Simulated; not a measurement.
All-electron atom: the cerium ion Ce3+ in [Xe] 4f0.5 5d0.5 (fractional occupations, a model configuration).

All-electron calculation, scalar-relativistic Kohn-Sham, HCTH/407, spin-polarised, spherical densities, finite nucleus; open shells are filled with parallel spins first (spin-orbit coupling, left out, can overturn this in heavy ions); Fermi nuclear charge, rms radius 4.8771 fm. Program: a radial shooting solver on a logarithmic mesh with Libxc functionals.

Energy parts (hartree):
part                       energy
total                  -8863.9042
kinetic                 9392.9998
electron-nucleus      -21412.4015
Hartree                 3369.4146
exchange-correlation    -213.9171

Orbitals (lengths in bohr, moments of r in powers of bohr; r(max) is where P^2 peaks):
orbital	occ.	eigenvalue (hartree)	r(max)
1s up	1	-1480.394	0.01575
1s down	1	-1480.394	0.01575
2s up	1	-238.2144	0.08909
2s down	1	-238.2134	0.08909
2p up	3	-213.5845	0.07167
2p down	3	-213.5837	0.07167
3s up	1	-52.19939	0.2546
3s down	1	-52.19295	0.2546
3p up	3	-44.35721	0.2492
3p down	3	-44.35072	0.2491
3d up	5	-33.20839	0.2049
3d down	5	-33.20297	0.2049
4s up	1	-11.41615	0.5923
4s down	1	-11.39825	0.5923
4p up	3	-8.84600	0.6179
4p down	3	-8.82805	0.6179
4d up	5	-5.13884	0.6495
4d down	5	-5.12050	0.6495
4f up	0.5	-1.21830	0.6921
4f down	0	-1.19890	0.6919
5s up	1	-2.43684	1.357
5s down	1	-2.41602	1.356
5p up	3	-1.76893	1.514
5p down	3	-1.74869	1.513
5d up	0.5	-0.91611	1.937
5d down	0	-0.90752	1.948
6s up	0	-0.77801	3.126
6s down	0	-0.78647	3.166
6p up	0	-0.61370	3.678
6p down	0	-0.59493	3.456

The highest occupied level is 5d up at -24.929 eV. The configuration is held as typed, so some empty levels lie below it. The electron density at the nucleus is 3.972e+05 e/bohr^3 (large components only). The density falls to 0.001 e/bohr^3 at r = 3.55 bohr. Spin moment in Bohr magnetons: 1. The spin density at the nucleus is -0.9868 e/bohr^3 (1s -0.0087, 2s -0.1160, 3s -0.9267, 4s 0.1478, 5s -0.0831). Summed over all electrons, <r^2> = 39.51 bohr^2, which gives a Langevin (diamagnetic) susceptibility term of -31.3 x 10^-6 cm^3/mol.

Time and hardware: the calculation behind this took 0.41 s (wall time) on one thread (processor not recorded).
